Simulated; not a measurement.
Sb3+, configuration [Kr] 4d10 5s1.5 5p0.5 (fractional occupations, a model configuration). All-electron calculation, scalar-relativistic Kohn-Sham, B86b exchange with PBE correlation, spin-polarised, spherical densities, finite nucleus; open shells are filled with parallel spins first (spin-orbit coupling, left out, can overturn this in heavy ions); Fermi nuclear charge, rms radius 4.6802 fm. Program: a radial shooting solver on a logarithmic mesh with Libxc functionals.

Local quantities along the radius. ELF = 1/(1 + alpha^2) is the electron localisation function; alpha = (tau - tau_W)/tau_unif compares the Pauli kinetic energy density with that of the uniform gas (summed over spins); -r V(r) is the screened charge that the Kohn-Sham potential of spin up presents (atomic units); r v_xc is r times the local exchange-correlation potential of spin up (hartree bohr); s = |grad rho|/(2 (3 pi^2)^(1/3) rho^(4/3)) is the reduced gradient. tau is taken from the large components.

| r (bohr) | ELF | alpha | -r V(r) | r v_xc | s |
|---|---|---|---|---|---|
| 0.001736 | 0.999 | 0.02370 | 50.60 | -0.1286 | 0.6150 |
| 0.002005 | 0.999 | 0.02424 | 50.53 | -0.1387 | 0.5876 |
| 0.002297 | 0.999 | 0.02496 | 50.45 | -0.1497 | 0.5662 |
| 0.002653 | 0.999 | 0.02597 | 50.36 | -0.1629 | 0.5477 |
| 0.003064 | 0.999 | 0.02731 | 50.25 | -0.1780 | 0.5333 |
| 0.003538 | 0.999 | 0.02906 | 50.12 | -0.1950 | 0.5226 |
| 0.004054 | 0.999 | 0.03116 | 49.99 | -0.2128 | 0.5158 |
| 0.004681 | 0.999 | 0.03403 | 49.82 | -0.2336 | 0.5120 |
| 0.005407 | 0.999 | 0.03776 | 49.63 | -0.2563 | 0.5117 |
| 0.006244 | 0.998 | 0.04265 | 49.42 | -0.2810 | 0.5148 |
| 0.007154 | 0.998 | 0.04874 | 49.18 | -0.3058 | 0.5211 |
| 0.008262 | 0.997 | 0.05739 | 48.90 | -0.3334 | 0.5315 |
| 0.009541 | 0.995 | 0.06931 | 48.58 | -0.3621 | 0.5460 |
| 0.01102 | 0.993 | 0.08611 | 48.22 | -0.3911 | 0.5648 |
| 0.01262 | 0.988 | 0.1088 | 47.83 | -0.4182 | 0.5869 |
| 0.01458 | 0.980 | 0.1441 | 47.37 | -0.4457 | 0.6147 |
| 0.01684 | 0.962 | 0.1977 | 46.84 | -0.4708 | 0.6466 |
| 0.01945 | 0.927 | 0.2809 | 46.26 | -0.4926 | 0.6803 |
| 0.02228 | 0.861 | 0.4021 | 45.64 | -0.5097 | 0.7097 |
| 0.02573 | 0.738 | 0.5961 | 44.91 | -0.5237 | 0.7291 |
| 0.02971 | 0.569 | 0.8705 | 44.11 | -0.5343 | 0.7209 |
| 0.03432 | 0.413 | 1.191 | 43.21 | -0.5425 | 0.6667 |
| 0.03932 | 0.330 | 1.424 | 42.28 | -0.5513 | 0.5676 |
| 0.0454 | 0.323 | 1.446 | 41.20 | -0.5745 | 0.4372 |
| 0.05244 | 0.397 | 1.232 | 40.04 | -0.6280 | 0.3311 |
| 0.06056 | 0.530 | 0.9421 | 38.80 | -0.7048 | 0.2842 |
| 0.06938 | 0.655 | 0.7259 | 37.52 | -0.7785 | 0.2933 |
| 0.08013 | 0.737 | 0.5977 | 36.06 | -0.8426 | 0.3411 |
| 0.09254 | 0.753 | 0.5724 | 34.49 | -0.8844 | 0.4097 |
| 0.1069 | 0.696 | 0.6616 | 32.82 | -0.9004 | 0.4812 |
| 0.1224 | 0.562 | 0.8829 | 31.15 | -0.8943 | 0.5247 |
| 0.1414 | 0.393 | 1.243 | 29.30 | -0.8764 | 0.4995 |
| 0.1633 | 0.317 | 1.470 | 27.38 | -0.8756 | 0.3797 |
| 0.1886 | 0.381 | 1.274 | 25.45 | -0.9494 | 0.2510 |
| 0.2161 | 0.541 | 0.9218 | 23.63 | -1.064 | 0.2158 |
| 0.2495 | 0.696 | 0.6615 | 21.69 | -1.166 | 0.2695 |
| 0.2882 | 0.764 | 0.5561 | 19.76 | -1.214 | 0.3785 |
| 0.3328 | 0.740 | 0.5930 | 17.88 | -1.190 | 0.5222 |
| 0.3813 | 0.591 | 0.8319 | 16.16 | -1.108 | 0.6663 |
| 0.4404 | 0.309 | 1.494 | 14.41 | -0.9923 | 0.7218 |
| 0.5086 | 0.186 | 2.092 | 12.71 | -0.8924 | 0.4995 |
| 0.5873 | 0.317 | 1.469 | 11.24 | -1.015 | 0.2280 |
| 0.6729 | 0.597 | 0.8221 | 9.921 | -1.157 | 0.2043 |
| 0.7771 | 0.750 | 0.5766 | 8.587 | -1.250 | 0.3112 |
| 0.8975 | 0.763 | 0.5570 | 7.380 | -1.262 | 0.4537 |
| 1.036 | 0.695 | 0.6629 | 6.359 | -1.203 | 0.6101 |
| 1.188 | 0.566 | 0.8760 | 5.588 | -1.110 | 0.7659 |
| 1.371 | 0.400 | 1.226 | 4.966 | -1.003 | 0.9222 |
| 1.584 | 0.283 | 1.593 | 4.519 | -0.9133 | 1.041 |
| 1.829 | 0.254 | 1.713 | 4.213 | -0.8517 | 1.130 |
| 2.096 | 0.300 | 1.528 | 4.012 | -0.8049 | 1.264 |
| 2.42 | 0.387 | 1.260 | 3.832 | -0.7286 | 1.561 |
| 2.795 | 0.432 | 1.147 | 3.666 | -0.6210 | 2.116 |
| 3.228 | 0.363 | 1.325 | 3.547 | -0.5300 | 3.084 |
| 3.698 | 0.202 | 1.988 | 3.474 | -0.4683 | 4.687 |
| 4.271 | 0.059 | 3.977 | 3.394 | -0.3929 | 7.854 |
| 4.933 | 0.010 | 9.996 | 3.298 | -0.2980 | 14.31 |
| 5.697 | 0.001 | 30.85 | 3.204 | -0.2039 | 28.68 |
| 6.526 | 0.000 | 108.4 | 3.131 | -0.1314 | 61.13 |

On this mesh the ELF has minima near r = 0.045, 0.16, 0.51, 1.8 bohr, which separate the shells, and maxima near 0.093 (0.75), 0.29 (0.76), 0.90 (0.76), 2.8 (0.43).

Time and hardware: the run behind this took 0.21 s of wall time on one thread (processor not recorded).
